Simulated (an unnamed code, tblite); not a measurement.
Species of one formula, C10H14Br2O4Ti⁻ (doublet), each relaxed with r2SCAN-D4/def2-SVP in the unnamed code.

The xTB rows come from tblite. Correlated methods freeze 37 core orbitals; core or outer-core shells of Br, Ti are correlated, in sets that lack core-valence functions. Single mean-field runs in def2-TZVP are fitted with def2-universal-jkfit.

A: At HF/STO-3G the charge -1 doublet is spin-contaminated (final ⟨S²⟩ up to 1.02, 0.75 for a pure state). At HF/STO-3G, PBE-D4/def2-SVP, PBE-D4/def2-TZVP the highest occupied level of the charge -1 doublet lies above zero (up to 0.96 eV). In Hartree–Fock with STO-3G the lack of diffuse functions raises the level. It is a level of α spin, whose loss leaves a singlet; that state wasn't run at this geometry and level. The electron is either unbound and held by the finite basis, or the level is raised by self-interaction error. B: At HF/STO-3G the charge -1 doublet is spin-contaminated (final ⟨S²⟩ up to 1.01, 0.75 for a pure state). At HF/STO-3G, PBE-D4/def2-SVP the highest occupied level of the charge -1 doublet lies above zero (up to 0.99 eV). In Hartree–Fock with STO-3G the lack of diffuse functions raises the level. It is a level of α spin, whose loss leaves a singlet; that state wasn't run at this geometry and level. The electron is either unbound and held by the finite basis, or the level is raised by self-interaction error.

Other spin states weren't relaxed.

A: cis-[TiBr2(acac)2]- (C₁₀H₁₄Br₂O₄Ti⁻)

B: trans-[TiBr2(acac)2]- (C10H14Br2O4Ti⁻)

Q: Estimate which lies lowest at each level, and how far above it the others are (kJ/mol).

A: 
```
              level     A    B
           GFN1-xTB   8.9  0.0
           GFN2-xTB  30.2  0.0
          HF/STO-3G   8.9  0.0
       HF/def2-TZVP  17.6  0.0
    PBE-D4/def2-SVP  18.9  0.0
   PBE-D4/def2-TZVP  21.5  0.0
r2SCAN-D4/def2-TZVP  22.8  0.0
   PBE0-D4/def2-SVP  21.1  0.0
  PBE0-D4/def2-TZVP  23.5  0.0
  ωB97M-V/def2-TZVP  20.0  0.0
      MP2/def2-TZVP  16.6  0.0
```
Point groups (tolerance 0.1 Å): A C2, B not assigned. A and B have the same bonds, so they are conformers or stereoisomers.

Run times (inputs of 31 atoms), wall time, on AMD EPYC 7R13: wB97M-V/def2-TZVP single point in the unnamed code (2 runs), 18 to 20 s each on one NVIDIA H100 GPU, with 4 threads. The times give a sense of scale. The hosts and some GPUs were shared, and the unnamed code was a development build.
